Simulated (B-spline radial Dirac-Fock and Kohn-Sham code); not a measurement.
**X-ray lines that fill the L3 vacancy in Pa³⁺**

System: protactinium as Pa³⁺, 1s2 2s2 2p6 3s2 3p6 3d10 4s2 4p6 4d10 4f14 5s2 5p6 5d10 5f2 6s2 6p6, inside a Watson sphere of charge -3 and radius 2 Å (a model of the Madelung potential; inside it an electron's potential energy is raised by 21.6 eV).

Calculated with a radial finite-basis atomic code, using independent-particle radiative and Coulomb Auger rates from relativistic LDA hole-state orbitals, with Dirac-Fock energies.

| line | multipole | energy (eV) | rate (s⁻¹) | share (%) |
| --- | --- | --- | --- | --- |
| Lℓ (L3-M1) | E1 | 11358.4 | 2.31e+14 | 4.48 |
| L3-M2 | E2 | 11719.5 | 2.95e+12 | 0.0572 |
| L3-M3 | E2 | 12549.9 | 2.68e+12 | 0.0519 |
| Lα2 (L3-M4) | E1 | 13120.2 | 3.97e+14 | 7.70 |
| Lα1 (L3-M5) | E1 | 13287.3 | 3.49e+15 | 67.7 |
| Lβ6 (L3-N1) | E1 | 15338.8 | 5.92e+13 | 1.15 |
| Lβ15 (L3-N4) | E1 | 15978.9 | 7.86e+13 | 1.52 |
| Lβ2 (L3-N5) | E1 | 16019.0 | 7.19e+14 | 13.9 |
| L3-N7 | E2 | 16373.0 | 5.46e+12 | 0.106 |
| Lβ7 (L3-O1) | E1 | 16418.1 | 1.50e+13 | 0.291 |
| L3-O4 | E1 | 16630.3 | 1.48e+13 | 0.287 |
| Lβ5 (L3-O5) | E1 | 16637.7 | 1.36e+14 | 2.63 |
| L3-P1 | E1 | 16683.3 | 3.16e+12 | 0.0612 |

The listed lines hold 99.9 % of the radiative rate. The radiative width is 3.40 eV in the length form and 3.45 eV in the velocity form; the two differ because the transition energies are not eigenvalue differences of the potential that gave the orbitals.
